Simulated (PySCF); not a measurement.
Constitutional and geometric isomers with formula C2H5B. Gas-phase values, no solvent. One relaxed conformer stands for each flexible species; it need not be the lowest. Strings in code marks are SMILES.

The T1 excitation (TDA) from two functionals at the same geometries (PBE0-D4/def2-TZVP), both in PySCF: PBE-D3(BJ)/def2-TZVP and B3LYP-D3(BJ)/def2-TZVP. B3LYP has the VWN-RPA correlation part, as in Gaussian. Excitations are Tamm–Dancoff values on a coarser integration grid. The basis has no diffuse functions, so Rydberg states are missing or too high.

```tsv
species	PBE-D3(BJ)/def2-TZVP (eV)	B3LYP-D3(BJ)/def2-TZVP (eV)
`B1CC1`	3.29	3.51
`[H]/B=C/C`	2.41	2.51
`BC=C`	3.61	3.65
```

Over these rows, drawn at random from the members with no instability flagged (it was tested for open shells, ions and some series alone), PBE minus B3LYP-D3(BJ): mean -0.12 eV, from -0.22 eV to -0.03 eV.
